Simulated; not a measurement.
All-electron atom: Lr II in [Rn] 5f14 6f2 (not the ground configuration).

Calculated with a radial shooting solver on a logarithmic mesh with Libxc functionals: scalar-relativistic Kohn-Sham, r2SCAN, spin-polarised, spherical densities, finite nucleus; open shells are filled with parallel spins first (spin-orbit coupling, left out, can overturn this in heavy ions); meta-GGA in the generalised Kohn-Sham scheme; Fermi nuclear charge, rms radius 5.95 fm (estimated from 0.836 A^(1/3) + 0.57 fm).

Energy parts (eV):
| part | energy |
|---|---|
| total | -1020306.14 |
| kinetic | 1268427.25 |
| electron-nucleus | -2644562.32 |
| Hartree | 371654.79 |
| exchange-correlation | -15825.86 |

Orbitals (lengths in bohr, moments of r in powers of bohr):
| orbital | occ. | eigenvalue (eV) | <r^2> | <r^4> |
|---|---|---|---|---|
| 1s down | 1 | -153924.8 | 0.0001869 | 1.045e-07 |
| 1s up | 1 | -153924.8 | 0.0001869 | 1.045e-07 |
| 2s down | 1 | -30172.09 | 0.002747 | 0.00001344 |
| 2s up | 1 | -30172.09 | 0.002747 | 0.00001344 |
| 2p down | 3 | -23898.07 | 0.002641 | 0.00001405 |
| 2p up | 3 | -23898.07 | 0.002641 | 0.00001405 |
| 3s up | 1 | -7911.947 | 0.01766 | 0.0004727 |
| 3s down | 1 | -7911.946 | 0.01766 | 0.0004727 |
| 3p up | 3 | -6208.916 | 0.01999 | 0.0006260 |
| 3p down | 3 | -6208.915 | 0.01999 | 0.0006260 |
| 3d up | 5 | -4981.298 | 0.01687 | 0.0004942 |
| 3d down | 5 | -4981.297 | 0.01687 | 0.0004942 |
| 4s up | 1 | -2163.802 | 0.07966 | 0.009037 |
| 4s down | 1 | -2163.802 | 0.07966 | 0.009037 |
| 4p up | 3 | -1609.054 | 0.09633 | 0.01344 |
| 4p down | 3 | -1609.053 | 0.09633 | 0.01344 |
| 4d up | 5 | -1138.798 | 0.1041 | 0.01648 |
| 4d down | 5 | -1138.798 | 0.1041 | 0.01648 |
| 4f up | 7 | -673.2721 | 0.09727 | 0.01624 |
| 4f down | 7 | -673.2713 | 0.09727 | 0.01624 |
| 5s up | 1 | -519.7482 | 0.3226 | 0.1449 |
| 5s down | 1 | -519.7461 | 0.3226 | 0.1449 |
| 5p up | 3 | -341.5276 | 0.4195 | 0.2497 |
| 5p down | 3 | -341.5248 | 0.4195 | 0.2497 |
| 5d up | 5 | -177.8833 | 0.5605 | 0.4714 |
| 5d down | 5 | -177.8805 | 0.5605 | 0.4715 |
| 6s down | 1 | -88.8654 | 1.544 | 3.425 |
| 6s up | 1 | -88.8595 | 1.543 | 3.422 |
| 6p down | 3 | -47.1467 | 2.461 | 8.991 |
| 6p up | 3 | -47.1458 | 2.466 | 9.051 |
| 5f up | 7 | -28.6681 | 1.162 | 2.751 |
| 5f down | 7 | -28.6581 | 1.159 | 2.718 |
| 6f up | 2 | -3.1410 | 51.56 | 4040 |

The highest occupied level is 6f up at -3.141 eV. Summed over all electrons, <r^2> = 149.5 bohr^2, which gives a Langevin (diamagnetic) susceptibility term of -118 x 10^-6 cm^3/mol. Spin moment in Bohr magnetons: 2.

The run behind this took 0.4 s (wall time) on one thread (processor not recorded).
